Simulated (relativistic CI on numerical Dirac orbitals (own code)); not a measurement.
# What each ingredient does to the levels of No XLII

Base calculation: Dirac-Coulomb-Breit CI, KLI orbitals optimised for each configuration, QED by a radiative potential, unscaled Slater integrals.

Configurations in the expansion (outside the closed core [Kr]): 4d10 4f14 5s, 4d10 4f14 5p, 4d10 4f14 5d, 4d10 4f13 5s2, 4d10 4f14 5f, 4d10 4f12 5s 5p2, 4d10 4f14 5g, 4d10 4f13 5s 5p, 4d10 4f13 5p2, 4d10 4f12 5s2 5p, 4d10 4f12 5s 5d2, 4d10 4f13 5p 5d, 4d10 4f13 5s 5d, 4d10 4f14 6s, 4d10 4f12 5s2 5d, 4d9 4f14 5s2. Levels of other configurations are missing.

Variants: (1) QED terms removed. Shifts of the energy above 4d10 4f14 5s 2S_1/2, in eV, for the lowest level and the first level of each name with at least 55 % of one term (blank where a level changes its place among those of its configuration and J or its character, or is not in the variant):

```csv
Level,Base,Δ(1)
4d10 4f14 5s 2S_1/2,0.000,0.000
4d10 4f14 5p 2P°_1/2,90.717,+1.247
4d10 4f14 5p 2P°_3/2,238.709,+1.242
4d10 4f13 5s2 2F°_7/2,278.561,-1.706
4d10 4f13 5s2 2F°_5/2,300.259,-1.778
4d10 4f14 5d 2D_3/2,376.836,+1.544
4d10 4f13 5s 5p 4G_5/2,380.780,-0.519
4d10 4f14 5d 2D_5/2,403.864,+1.520
4d10 4f13 5s 5p 4G_11/2,507.701,-0.451
4d10 4f13 5s 5p 2D_3/2,509.476,-0.451
4d10 4f13 5s 5p 4F_9/2,511.237,-0.451
4d10 4f13 5s 5p 4D_1/2,527.899,-0.523
4d10 4f13 5s 5p 4D_3/2,530.016,-0.523
4d10 4f13 5s 5p 2F_5/2,545.864,-0.520
```

At this charge energies of transitions that change n are usually good to better than 1 %, and those within a shell (Δn = 0) to a few per cent.

Ionisation energy from the two ground configurations alone: base 1738.83 eV; QED terms removed 1740.37 eV. The NIST ASD value (theoretical) is 1730 eV.

LS names give the leading component of a level, which can be under half, so a name can repeat, a term be missing and a line seem to break the LS rules.

Of two timed runs behind this, the shorter took 1.1 s of wall time and the longer 1.2 s, on one thread (processor not recorded).
